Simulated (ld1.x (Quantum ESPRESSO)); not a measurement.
**PBE ultrasoft dataset for berkelium (Bk), scalar-relativistic all-electron reference.**

ld1.x (Quantum ESPRESSO) 7.5 input, shortened:

```
&input
   title='Bk', zed=97., rel=1, dft='PBE', iswitch=3,
   config='[Rn] 5f9 6d0 7s1.5 7p0'
 /
 &inputp
   pseudotype=3, tm=.true., lloc=-1, rcloc=1.40,
   nlcc=.false.
 /
8
6S  1  0   2.00   0.00  1.70  2.15  0.0
7S  2  0   1.50   0.00  1.70  2.15  0.0
6P  2  1   6.00   0.00  2.20  2.85  0.0
7P  3  1   0.00   0.00  2.20  2.85  0.0
6D  3  2   0.00   0.00  2.35  2.65  0.0
6D  3  2   0.00   0.45  2.35  2.65  0.0
5F  4  3   9.00   0.00  0.75  1.00  0.0
5F  4  3   0.00  -0.10  0.75  1.00  0.0
 &test
   configts(1)='5f9 6s2 6p6 6d0 7s1.5 7p0'
 /
```

All-electron outer shells of the reference configuration (PBE, scalar-relativistic, ld1.x):

```json
{"shell": "5p", "level (eV)": "-255.44", "outermost node (bohr)": "0.37", "outermost maximum (bohr)": "0.64"}
{"shell": "5d", "level (eV)": "-124.48", "outermost node (bohr)": "0.39", "outermost maximum (bohr)": "0.71"}
{"shell": "6s", "level (eV)": "-57.59", "outermost node (bohr)": "0.70", "outermost maximum (bohr)": "1.21"}
{"shell": "6p", "level (eV)": "-26.87", "outermost node (bohr)": "0.80", "outermost maximum (bohr)": "1.47"}
{"shell": "5f", "level (eV)": "-6.69", "outermost node (bohr)": "0.39", "outermost maximum (bohr)": "0.89"}
{"shell": "7s", "level (eV)": "-6.50", "outermost node (bohr)": "1.59", "outermost maximum (bohr)": "3.24"}
{"shell": "6d", "level (eV)": "-3.58", "outermost node (bohr)": "0.96", "outermost maximum (bohr)": "2.34"}
{"shell": "7p", "level (eV)": "-2.89", "outermost node (bohr)": "2.06", "outermost maximum (bohr)": "4.65"}
```

(1) Is the overlap operator S = 1 + Σ q|β⟩⟨β| positive definite (Bessel basis up to 400 Ry)?

## Answers

(1) No: its lowest eigenvalue is -0.602, in the p channel, so the generalised eigenproblem breaks down once the basis is large enough.

Its largest configuration-test error is +378 meV (5f9 6s2 6p6 6d0 7s1 7p0). Test run stopped at test 3 of 7 (negative rho).

A Bessel basis up to 400 Ry misses an occupied level by 0.08 Ry, so cutoffs and ghosts were not judged. Its overlap operator is not positive definite in a basis up to 400 Ry (lowest eigenvalue s -0.05, p -0.60), so the file is unfit for use: the generalised eigenproblem breaks down once the basis is large enough, and its test numbers describe a broken file. The potential misses its own reference levels by up to 1.1 eV, so it is not fit for use.

Run time: the run behind this needed 4.1 s of wall time on one thread (processor not recorded).
